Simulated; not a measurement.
Someone meant to run CCSD/STO-3G run with an electronic-structure code on C4H12BN2, charge +1, singlet, geometry from GFN2-xTB (a state made from the parent by changing its charge).

Here is a job for the program.
Input:
```yaml
crystal:
  periodic: [false, false, false]
  atoms:
    - {symbol: C, position_ang: [2.01675886, 0.23151168, 1.38294083]}
    - {symbol: N, position_ang: [1.32234324, -0.02205322, 0.12666687]}
    - {symbol: C, position_ang: [2.23379594, -0.30239981, -0.97578143]}
    - {symbol: B, position_ang: [0.00000000, 0.00000000, -0.00000000]}
    - {symbol: N, position_ang: [-1.32234324, 0.02205322, -0.12666687]}
    - {symbol: C, position_ang: [-2.08024947, 1.21961586, -0.46748114]}
    - {symbol: C, position_ang: [-2.17030533, -1.14872773, 0.06032174]}
    - {symbol: H, position_ang: [2.68147743, 1.08821617, 1.26584784]}
    - {symbol: H, position_ang: [1.30842488, 0.43639747, 2.18144032]}
    - {symbol: H, position_ang: [2.61577666, -0.63962242, 1.65090944]}
    - {symbol: H, position_ang: [1.68350291, -0.48629500, -1.89484443]}
    - {symbol: H, position_ang: [2.90123465, 0.54761311, -1.12243654]}
    - {symbol: H, position_ang: [2.83553388, -1.18022548, -0.73737493]}
    - {symbol: H, position_ang: [-2.63374307, 1.05025871, -1.39185504]}
    - {symbol: H, position_ang: [-1.41814776, 2.07140480, -0.59936580]}
    - {symbol: H, position_ang: [-2.79208370, 1.43977688, 0.32896425]}
    - {symbol: H, position_ang: [-1.57378004, -2.02150728, 0.31276991]}
    - {symbol: H, position_ang: [-2.72492761, -1.34776757, -0.85743715]}
    - {symbol: H, position_ang: [-2.88326824, -0.95824940, 0.86338214]}
basis:
  gaussian:
    orbitals: STO-3G
total_charge: 1.5
magnetization: {spin_polarized: false}
correlation: {method: ccsd}
```

The log (banner, timings and long lists left out):

```
Error: invalid value for `total_charge`: a molecule in open space takes a whole number
```

Question: Find the mistake and give the fix.

Answer: The charge isn't a whole number. The program stops before any SCF cycle: `Error: invalid value for 'total_charge': a molecule in open space takes a whole number`. Mend: a whole number.
```diff
     orbitals: STO-3G
-total_charge: 1.5
+total_charge: 1
 magnetization: {spin_polarized: false}
```
The mended run converges to -288.84480 Eh.
